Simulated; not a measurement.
Input (HF/def2-TZVP):

Input:
```yaml
crystal:
  periodic: [false, false, false]
  atoms:
    - {symbol: I, position_ang: [-0.00000000, -0.00000000, -1.66521062]}
    - {symbol: I, position_ang: [0.00000000, 0.00000000, 1.66521062]}
basis:
  gaussian:
    orbitals: def2-TZVP
hamiltonian:
  xc: {name: HF}
total_charge: -1
magnetization: {spin_polarized: true, initial_magnetization: 1}
relax: {f_tol: 0.003, max_steps: 100}
```

End of the output:

```
mean field -16147.86924289 eV, -593.4232492573 hartree, gradient 1.4e-5 eV, S^2 0.770558; 0 other end points of the search recorded, 0 dependent functions left out
the calculation of the forces begins
reference -16147.86924289 eV, -593.4232492573 hartree; 26, 25 occupied and 74, 75 virtual orbitals, 982 factors
relax step   3: F+E_penalty+E_count = -16147.86924289 eV  Δ(F+E_penalty+E_count) = -3.519e-4 eV  max|allowed force component| = 1.990e-3 eV/Å  Δτ_max = 0.0087 Å  (38 SCF iters, accepted)
integrals: 0.04 GiB planned
982 factors; integrals over basis functions are off by at most 1.7e-4 eV
mean field: 0.52 GiB planned
mean field evaluation 96: about -16139.6083 eV, gradient 2.5e1 eV
mean field -16147.86924289 eV, -593.4232492573 hartree, gradient 1.4e-5 eV, S^2 0.770558; 1 other end points of the search recorded, 0 dependent functions left out
the calculation of the forces begins
reference -16147.86924289 eV, -593.4232492573 hartree; 26, 25 occupied and 74, 75 virtual orbitals, 982 factors
Total energy: -16147.86924289 eV, -593.4232492573 hartree
Atom 0 at     0.000000    -0.000000    -1.651766 Å, force    -0.000000    -0.000000    -0.001990 eV/Å
Atom 1 at    -0.000000     0.000000     1.651766 Å, force     0.000000     0.000000     0.001990 eV/Å
Dipole moment:     0.000000     0.000000    -0.000000 e Å
```
